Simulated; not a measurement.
Q: Numerical settings for the radium ion Ra+, [Rn] 7s1. Calculated with a radial shooting solver on a logarithmic mesh with Libxc functionals: Dirac Kohn-Sham, BLYP, spin-unpolarised, spherical densities, point nucleus. The defaults (mesh step 0.008 in ln r, mesh end at 40 bohr or more with all orbitals vanishing there, Anderson mixing 0.5 over 9 steps, residual threshold near 1e-9 with the energy settled to 1e-9 hartree or 1e-11 of itself, here a cap of 57 iterations) give E = -25051.295 hartree and 7s1/2 at -7.693 eV in 14 iterations. Run on one thread of a shared host, so times are rough (Intel(R) Xeon(R) 6975P-C): 0.16 s of CPU time, 0.16 s wall, 14 iterations on 2686 mesh points. One setting is changed at a time: mesh step in ln r 0.2; mesh step in ln r 0.003; mesh step in ln r 0.05; mesh end (bohr) 20; mesh end (bohr) 5; residual threshold 1e-16; residual threshold 0.01; mixing 1; linear mixing, mixing 0.2; linear mixing, mixing 0.5; mixing history 20; iteration cap 8. Which runs fail to converge, and which converge to a wrong energy?

A: Not converged within the cap: mesh step in ln r 0.2; residual threshold 1e-16; linear mixing, mixing 0.2; iteration cap 8. Settings that end as converged yet miss the energy by more than 1 mhartree: mesh end (bohr) 5 (+0.224 hartree).
